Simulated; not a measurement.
A set of 12 reactions (ligand exchange), with CCSD(T)/CBS values in kJ/mol:

```csv
reaction,ΔE
`[SiH3][O][Al]([Cl])[Cl]` + `C[O][GeH]([OH])[Cl]` → `C[O][GeH]([Cl])[O][SiH3]` + `[OH][Al]([Cl])[Cl]`,5.2
`B[SiH2]C#N` + HBr → `B[SiH2]Br` + `C#N`,-52.0
`F[SiH]([SiH3])[SiH2]Cl` + `NC[SiH3]` → `[SiH3]CN[SiH2]Cl` + `F[SiH2][SiH3]`,-71.6
`CC[Se][SiH2]C` + `B[SeH]` → `B[Se][SiH2]C` + `CC[SeH]`,2.8
`BOBF` + `B[SiH2]O` → `B[SiH2]OBF` + `BO`,-31.1
`B[SiH2]C#N` + HCl → `B[SiH2]Cl` + `C#N`,-51.3
`[F][GeH]([Cl])[N]([SiH3])[SiH3]` + CH₃NH₂ → `C[NH][GeH]([F])[Cl]` + `[SiH3]N[SiH3]`,12.8
`O[SiH2]C#C[SiH2]O` + `CN[SiH2]O` → `CN([SiH2]O)[SiH2]O` + `C#C[SiH2]O`,-29.3
`N[Si@H](O)O[Si@@H](N)O` + NH₃ → `N[SiH](N)O` + `N[SiH](O)O`,70.2
`B[CH](O)[GeH3]` + `O[SiH](F)F` → `F[SiH](F)[O][GeH3]` + `BCO`,-43.4
`[SiH3][SiH2][GeH3]` + `BNC` → `BN(C)[SiH2][SiH3]` + GeH₄,-10.6
`C[O][SnH]([NH2])[F]` + CH₃NH₂ → `C[NH][SnH]([F])[O]C` + NH₃,-0.1
```

Calculated with an electronic-structure code (gas phase, PBE0-D4/def2-TZVP geometries, no zero-point term in ΔE). CCSD(T)/CBS adds triple-zeta CCSD(T) − MP2 to the extrapolated MP2 energy (def2 sets, frozen cores). This one scheme is used for every species. Functionals use def2-TZVPP. B3LYP here is the variant with VWN-RPA as its local correlation; programs differ in this. Elements past krypton have def2 core potentials. For Br, Ge, Se, Sn outer-core shells are correlated without core-valence functions, which leaves a few kJ/mol of doubt a bond. Scalar relativity is left out up to krypton. One conformer a species, not always the lowest. Close contacts that the SMILES don't draw, and that count in the energies: O···B 1.68 Å in `BCO`.

Give the mean, mean absolute and largest difference (level minus CCSD(T)/CBS, kJ/mol) for: PBE-D4, r2SCAN-D4, ωB97X-V, ωB97M-V, r2SCAN, PBE0, B3LYP, HF/def2-TZVPP, CCSD(T)/def2-TZVPP, HF/def2-QZVPP, MP2/def2-QZVPP, SCS-MP2/def2-QZVPP, HF/CBS(def2), MP2/CBS(def2). (Best estimate.)

The program gave:
```csv
level,mean,mean absolute,largest
PBE-D4,4.4,7.0,18.8
r2SCAN-D4,1.9,3.0,6.5
ωB97X-V,-0.5,2.2,-9.9
ωB97M-V,-0.8,1.7,3.9
r2SCAN,2.0,3.6,8.0
PBE0,3.5,6.7,15.9
B3LYP,1.9,5.7,14.3
HF/def2-TZVPP,-2.0,8.5,-26.6
CCSD(T)/def2-TZVPP,0.2,2.0,5.2
HF/def2-QZVPP,-2.3,8.9,-28.4
MP2/def2-QZVPP,-1.8,1.9,-9.0
SCS-MP2/def2-QZVPP,-2.0,3.3,-12.2
HF/CBS(def2),-2.3,9.0,-28.7
MP2/CBS(def2),-1.7,2.0,-7.8
```

The largest T1 diagnostic in the set is 0.014, for `C#N` (customary mark 0.02).

CCSD(T)/CBS is a level of theory with its own doubt, and the functionals carry their triple-zeta basis error, so these figures describe this set and don't rank the functionals.

Wall times of runs on species here (2 to 15 atoms): PBE-D4/def2-TZVPP single point (44 runs), 0.25 to 21 s each on 2 to 4 threads, plus one NVIDIA H100 GPU for 6 of the runs; B97M-V/def2-TZVPP single point (36 runs), 0.7 to 19 s each on 2 to 4 threads, plus one NVIDIA H100 GPU for one of the runs; CCSD(T)/def2-QZVPP single point (9 runs), 0.95 s to 3.2 min each on 2 threads, plus one NVIDIA H100 GPU for 2 of the runs; PBE0-D4/def2-TZVP vibrational analysis (36 runs), 1.5 s to 5.3 min each on 2 to 4 threads, plus one NVIDIA H100 GPU for 3 of the runs. They ran on various AMD EPYC, Arm Neoverse and Intel Xeon processors (where recorded). Some hosts and some GPUs were shared with other jobs. The program was a development build.
